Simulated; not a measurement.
Reaction (formal exchange of groups at a C–C bond): `CCC(C)Cl` + `[SiH3][GeH2][Cl]` → `C[CH2][GeH]([SiH3])[Cl]` + `CCCl`

Calculated with an electronic-structure code (gas phase, PBE0-D4/def2-TZVP geometries, no zero-point term in ΔE). CCSD(T)/CBS is the MP2 limit (def2-TZVPP, def2-QZVPP) plus CCSD(T) − MP2 in def2-TZVPP, frozen cores. Functionals use def2-TZVPP. For Ge outer-core shells are correlated without core-valence functions, which leaves a few kJ/mol of doubt a bond. Scalar relativity is left out up to krypton. Each species was taken in one conformer, which may not be the lowest.

```tsv
level	ΔE (kJ/mol)	difference from CCSD(T)/CBS
r2SCAN-D4	-18.9	1.8
PBE0-D4	-20.3	0.4
PBE0	-19.0	1.7
r2SCANh	-18.2	2.5
r2SCAN0	-17.8	2.9
HF/def2-SVP	-9.1	11.6
CCSD(T)/def2-SVP	-4.9	15.8
SCS-MP2/def2-TZVPP	-21.2	-0.5
CCSD(T)/def2-TZVPP	-20.5	0.2
HF/def2-QZVPP	-14.9	5.8
CCSD(T)/CBS	-20.7	0
```

Largest T1 diagnostic among the species: 0.011.

At CCSD(T), def2-SVP lies +15.8 kJ/mol from the extrapolated value and def2-TZVPP +0.2 kJ/mol. In def2-TZVPP, CCSD(T) changes the Hartree–Fock value by −4.5 kJ/mol (the triples alone add −0.2 kJ/mol) and MP2 changes it by −6.5 kJ/mol. From BLYP to BHLYP (50 % exact exchange), in def2-TZVPP and without D4, ΔE moves by +4.8 kJ/mol.

CCSD(T)/CBS has its own doubt, a few kJ/mol and more with outer-core shells, so smaller differences from it don't rank the levels.

Wall-clock times of runs on species here (8 to 14 atoms): CCSD(T)/def2-SVP single point (4 runs), 1.2 to 7 s each on 2 to 4 threads, plus one NVIDIA H100 GPU for one of the runs; PBE0-D4/def2-TZVP vibrational analysis (3 runs), 66 s to 3.4 min each on 2 to 4 threads. They ran on Arm Neoverse V1 or Arm Neoverse V2 (where recorded). Some hosts and some GPUs were shared, and the program was a development build.
